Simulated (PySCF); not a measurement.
**AtO: frontier orbitals**

PBE0 at R = 1.978 Å; basis At def2-TZVPP with ECP60, O def2-TZVPP; scalar-relativistic core potentials; PySCF 2.14. State: ²Π (doublet), unpaired electrons π ↑. Only the outer orbitals are listed, counted within each symmetry, core potentials removing the inner ones.

```json
{"spin": "α", "orbital": "5σ", "occ.": "1", "ε (eV)": "-27.46", "on At (%)": "19", "main shells (%)": "79 O s, 14 At s"}
{"spin": "α", "orbital": "6σ", "occ.": "1", "ε (eV)": "-21.21", "on At (%)": "84", "main shells (%)": "82 At s, 14 O s"}
{"spin": "α", "orbital": "3π", "occ.": "1", "ε (eV)": "-11.50", "on At (%)": "18", "main shells (%)": "82 O p, 16 At p"}
{"spin": "α", "orbital": "7σ", "occ.": "1", "ε (eV)": "-11.28", "on At (%)": "36", "main shells (%)": "60 O p, 33 At p"}
{"spin": "α", "orbital": "3π", "occ.": "1", "ε (eV)": "-10.23", "on At (%)": "30", "main shells (%)": "70 O p, 29 At p"}
{"spin": "α", "orbital": "4π", "occ.": "1", "ε (eV)": "-7.96", "on At (%)": "85", "main shells (%)": "84 At p, 15 O p"}
{"spin": "α", "orbital": "4π", "occ.": "1", "ε (eV)": "-7.25", "on At (%)": "73", "main shells (%)": "72 At p, 27 O p"}
{"spin": "α", "orbital": "8σ", "occ.": "0", "ε (eV)": "-2.48", "on At (%)": "82", "main shells (%)": "72 At p, 23 O p"}
{"spin": "α", "orbital": "5π", "occ.": "0", "ε (eV)": "4.01", "on At (%)": "101", "main shells (%)": "100 At p"}
{"spin": "α", "orbital": "5π", "occ.": "0", "ε (eV)": "4.20", "on At (%)": "101", "main shells (%)": "100 At p"}
{"spin": "β", "orbital": "5σ", "occ.": "1", "ε (eV)": "-26.13", "on At (%)": "28", "main shells (%)": "70 O s, 22 At s"}
{"spin": "β", "orbital": "6σ", "occ.": "1", "ε (eV)": "-20.63", "on At (%)": "77", "main shells (%)": "75 At s, 22 O s"}
{"spin": "β", "orbital": "7σ", "occ.": "1", "ε (eV)": "-10.77", "on At (%)": "39", "main shells (%)": "56 O p, 37 At p"}
{"spin": "β", "orbital": "3π", "occ.": "1", "ε (eV)": "-9.88", "on At (%)": "37", "main shells (%)": "62 O p, 36 At p"}
{"spin": "β", "orbital": "3π", "occ.": "1", "ε (eV)": "-8.81", "on At (%)": "72", "main shells (%)": "71 At p, 27 O p"}
{"spin": "β", "orbital": "4π", "occ.": "1", "ε (eV)": "-6.98", "on At (%)": "66", "main shells (%)": "64 At p, 34 O p"}
{"spin": "β", "orbital": "4π", "occ.": "0", "ε (eV)": "-4.11", "on At (%)": "34", "main shells (%)": "66 O p, 29 At p"}
{"spin": "β", "orbital": "8σ", "occ.": "0", "ε (eV)": "-2.17", "on At (%)": "78", "main shells (%)": "68 At p, 26 O p"}
{"spin": "β", "orbital": "5π", "occ.": "0", "ε (eV)": "4.19", "on At (%)": "101", "main shells (%)": "100 At p"}
```

Which are the highest filled and the lowest empty level, where do they sit, and how wide is the gap?

Highest filled β 4π at -6.98 eV (in %: 64 At p, 34 O p); lowest empty β 4π at -4.11 eV (in %: 66 O p, 29 At p); the gap at PBE0 is 2.87 eV. Both belong to one degenerate shell, split only by its one-sided filling, so this is no excitation gap.

- bond order (Mayer): 1.47
- ⟨S²⟩: 0.758
- charge on At (Mulliken, basis-dependent): 0.37
- charge on At (Löwdin, basis-dependent): 0.42
- dipole moment (positive dipole means At(−)O(+)): -2.80 D
- polarisability along the bond: 50.7 bohr³
- polarisability across the bond: 27.4 bohr³

Shares are Mulliken populations and can fall outside 0 to 100 %.

Spin–orbit coupling is left out, which matters for elements this heavy, above all for dissociation energies. The state was picked by a PBE0 search and need not be the measured ground state.
